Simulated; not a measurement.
Polarisabilities and homonuclear dispersion coefficients (atomic units). Method: non-relativistic Kohn-Sham, LDA (Slater exchange, VWN5 correlation), spin-polarised, spherical densities, point nucleus; open shells are filled with parallel spins first (spin-orbit coupling, left out, can overturn this in heavy ions); computed with a radial shooting solver on a logarithmic mesh with Libxc functionals. Response by self-consistent Sternheimer equations with the Hartree and adiabatic LDA kernel. For heavy and open-shell atoms this level of theory can miss by tens of per cent. "Uncoupled" leaves out the induced potential. Quadrupole and octupole values are given only where no p, d or f shell is open. The Sternheimer factor gamma scales a distant field gradient at the nucleus by 1 - gamma.

Fr: configuration [Rn] 7s1; alpha1 (bohr^3) 477.8; alpha1, uncoupled 583.5; alpha2 (bohr^5) 20830; alpha3 (bohr^7) 648000; C6 9001; C8 1889000; Sternheimer gamma -14.6; recommended alpha1 317.8 +/- 2.4
Fr+: configuration [Rn]; alpha1 (bohr^3) 21.30; alpha1, uncoupled 37.03; alpha2 (bohr^5) 148.4; alpha3 (bohr^7) 1889; C6 221.8; C8 8095; Sternheimer gamma -195
Fr2+: configuration [Hg] 6p5; alpha1 (bohr^3) 15.77; alpha1, uncoupled 27.68; C6 140.0
Fr3+: configuration [Hg] 6p4; alpha1 (bohr^3) 12.21; alpha1, uncoupled 21.70; C6 92.65
Fr4+: configuration [Hg] 6p3; alpha1 (bohr^3) 9.751; alpha1, uncoupled 17.55; C6 63.08
Fr5+: configuration [Hg] 6p2; alpha1 (bohr^3) 8.016; alpha1, uncoupled 14.76; C6 44.11
Fr6+: configuration [Hg] 6p1; alpha1 (bohr^3) 6.706; alpha1, uncoupled 12.64; C6 31.13

Recommended values: Schwerdtfeger and Nagle, table of static dipole polarisabilities (2023 update), measured or computed.

Beside tabulated values, note that relativity, absent from the non-relativistic runs, is large for the heavy elements.

Cost: 7 timed runs behind this took 1.7 to 2.5 s of wall time each (median 1.9 s), on one thread (processor not recorded).
